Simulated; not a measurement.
Reactions of CH$_{5}$BClFSSi (`BCS[SiH](F)Cl`).

Gas-phase electronic energies from the program, PBE0-D4/def2-TZVP geometries. CCSD(T)/CBS adds triple-zeta CCSD(T) − MP2 to the extrapolated MP2 energy (def2 sets, frozen cores). Functionals use def2-TZVPP. Elements past krypton have def2 core potentials. For Br, Ge, I outer-core shells are correlated without core-valence functions, which leaves a few kJ/mol of doubt a bond. Scalar relativity is left out up to krypton. Each species was taken in one conformer, which may not be the lowest. Close contacts that the SMILES don't draw, and that count in the energies: S···B 2.11 Å in `BCS[SiH](F)Cl`; H···B 1.34 Å in `BB[SiH2]O`.

| reaction | CCSD(T)/CBS(def2) (eV) |
| --- | --- |
| `BCS[SiH](F)Cl` + `CSCF` → `CS[SiH](F)Cl` + `BCSCF` | 0.24 |
| `BCS[SiH](F)Cl` + HBr → `BBr` + `CS[SiH](F)Cl` | -0.65 |
| `BCS[SiH](F)Cl` + `F[SiH2]O[SiH3]` → `F[SiH](Cl)O[SiH3]` + `BCS[SiH2]F` | ? |
| `BCS[SiH](F)Cl` + `B[SiH2]O` → `BB[SiH2]O` + `CS[SiH](F)Cl` | ? |
| `BCS[SiH](F)Cl` + HI → `F[SiH](Cl)I` + `BCS` | 0.11 |
| `BCS[SiH](F)Cl` + `[OH][GeH3]` → `F[SiH](Cl)[O][GeH3]` + `BCS` | -0.50 |

**Question.** Fill in the missing values. (Best estimate.)

**Answer.** Computed: `BCS[SiH](F)Cl` + `F[SiH2]O[SiH3]` → `F[SiH](Cl)O[SiH3]` + `BCS[SiH2]F`: +0.18 eV; `BCS[SiH](F)Cl` + `B[SiH2]O` → `BB[SiH2]O` + `CS[SiH](F)Cl`: -0.09 eV.

Largest T1 diagnostic: 0.012, for `BB[SiH2]O`.

Wall-clock times of runs on species here (2 to 11 atoms): PBE0-D4/def2-TZVPP single point (16 runs), 0.35 to 6 s each; PBE0-D4/def2-TZVP vibrational analysis (15 runs), 3.5 s to 4.2 min each. They ran on 2 to 4 threads of various AMD EPYC, Arm Neoverse and Intel Xeon processors (where recorded). Some hosts were shared, so the times are rough. The program was a development build.
